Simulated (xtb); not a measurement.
Input for xtb:
```
$ xtb mol.xyz --gfn 1 --chrg -1 --json

# file mol.xyz
8

O      0.32110613     1.27946334     0.38290945
C     -0.07152129     0.13590853     0.02919906
N      0.98097901    -0.77888988    -0.45034161
C     -1.32792987    -0.37556948     0.02513769
H      0.80110933    -1.73036322    -0.14616487
H     -1.53323136    -1.38272268    -0.31366156
H     -2.17708968     0.23305976     0.29417115
H      1.87021653    -0.46548576    -0.07124953
```

Question: What does this run give for the total energy, HOMO-LUMO gap, partial charges in atom order?

Answer: 
```
Quantity                                                                                             Value
-----------------------------  ---------------------------------------------------------------------------
total energy                                                                                 -14.489524 Ha
HOMO-LUMO gap                                                                                      5.33 eV
partial charges in atom order  O1 -0.73, C2 0.43, N3 -0.54, C4 -0.42, H5 0.15, H6 -0.03, H7 -0.01, H8 0.16
```
